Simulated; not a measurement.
A structure relaxed at r2SCAN-D4/def2-SVP, charge 0, singlet:

```xyz
38

C     3.295    1.416   -2.351
C     3.253    2.409   -1.415
C     2.153    2.106   -0.532
C     1.786    2.872    0.570
C     0.729    2.602    1.433
C     0.367    3.414    2.569
C    -0.701    2.806    3.165
C    -0.993    1.622    2.395
C    -2.007    0.716    2.687
C    -2.310   -0.429    1.959
C    -3.370   -1.352    2.280
C    -3.329   -2.345    1.343
C    -2.243   -2.030    0.447
C    -1.860   -2.810   -0.639
C    -0.820   -2.526   -1.517
C    -0.442   -3.351   -2.639
C     0.627   -2.744   -3.235
C     0.905   -1.548   -2.478
C     1.935   -0.656   -2.754
C     2.220    0.504   -2.042
N     1.525    0.955   -0.945
N    -0.001   -1.424   -1.450
N    -1.650   -0.849    0.828
N    -0.125    1.529    1.333
H     3.986    1.297   -3.185
H     3.902    3.279   -1.317
H     2.382    3.764    0.777
H     0.876    4.332    2.859
H    -1.255    3.120    4.050
H    -2.618    0.921    3.570
H    -4.054   -1.240    3.122
H    -3.972   -3.220    1.252
H    -2.425   -3.728   -0.817
H    -0.944   -4.275   -2.923
H     1.189   -3.065   -4.111
H     2.579   -0.888   -3.606
Rh   -0.001    0.001   -0.001
Cl    1.410   -1.185    1.319
```

(1) Give its formula, name or SMILES and point group.

(2) Summarise the bond lengths by kind (pairs closer than 1.2 times the sum of covalent radii, bridged metal pairs left out).

Answers

(1) RhCl porphine (C20H12ClN4Rh). Point group C4v (tolerance 0.1 Å).

(2) 20 × C–C 1.37 to 1.44 Å; 8 × C–N 1.38 Å; 4 × N–Rh 2.03 Å; 1 × Cl–Rh 2.27 Å; 12 × C–H 1.09 Å. The metal has 5 neighbours: N 2.03 Å, N 2.03 Å, N 2.03 Å, N 2.03 Å, Cl 2.27 Å.

In the def2 sets Rh takes a core potential; there is no spin–orbit coupling. Single mean-field runs in def2-SVP are fitted with def2-universal-jkfit. The restricted singlet is unstable towards broken spin symmetry in Hartree–Fock (as tested in another run); at r2SCAN-D4/def2-SVP this wasn't settled.

The r2SCAN-D4/def2-SVP relaxation behind this (38 atoms in its input) took 48 s on one NVIDIA H100 GPU, with 2 threads of AMD EPYC 7R13. Launch command: `dft run in.yaml --threads 2 --pin off --events-out ev --progress --plain --max-ram 22528MiB --backend cuda --devices 0, --max-vram 18GiB`. The host and GPU were shared with other jobs. The program was a development build.
